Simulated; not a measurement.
Species: Ru I. Configuration: [Kr] 4d7 5s0.75 5p0.25 (fractional occupations, a model configuration). Method: non-relativistic Kohn-Sham, TPSS, spin-polarised, spherical densities, point nucleus; open shells are filled with parallel spins first (spin-orbit coupling, left out, can overturn this in heavy ions); meta-GGA in the generalised Kohn-Sham scheme; relativity is left out, which matters for an element this heavy; computed with a radial shooting solver on a logarithmic mesh with Libxc functionals.

Unscreened Slater integrals over Kohn-Sham orbitals (hartree). They are taken over the spin-up orbitals.

| integral | value |
|---|---|
| F0(5p,5p) | 0.17718 |
| F2(5p,5p) | 0.088423 |
| F0(5p,5s) | 0.20896 |
| G1(5p,5s) | 0.12078 |
| F0(5p,4d) | 0.23343 |
| F2(5p,4d) | 0.054366 |
| G1(5p,4d) | 0.026271 |
| G3(5p,4d) | 0.019490 |
| F0(5p,4p) | 0.23870 |
| F2(5p,4p) | 0.034559 |
| G0(5p,4p) | 0.0058313 |
| G2(5p,4p) | 0.0072620 |
| F0(5s,5s) | 0.26597 |
| F0(5s,4d) | 0.32703 |
| G2(5s,4d) | 0.058935 |
| F0(5s,4p) | 0.34113 |
| G1(5s,4p) | 0.018235 |
| F0(4d,4d) | 0.55409 |
| F2(4d,4d) | 0.26856 |
| F4(4d,4d) | 0.17289 |
| F0(4d,4p) | 0.64456 |
| F2(4d,4p) | 0.30766 |
| G1(4d,4p) | 0.38233 |
| G3(4d,4p) | 0.23175 |
| F0(4p,4p) | 0.78740 |
| F2(4p,4p) | 0.41355 |

Derived for the open shells (J is the average intra-shell exchange parameter used in DFT+U). 4d: Racah B = F2/49 - 5 F4/441 = 0.003521 hartree, C = 35 F4/441 = 0.01372 hartree, C/B = 3.90, F4/F2 = 0.644, J = (F2 + F4)/14 = 0.03153 hartree. 5p: J = F2/5 = 0.01768 hartree.

Time and hardware: the calculation behind this took 0.21 s of wall time on one thread (processor not recorded).
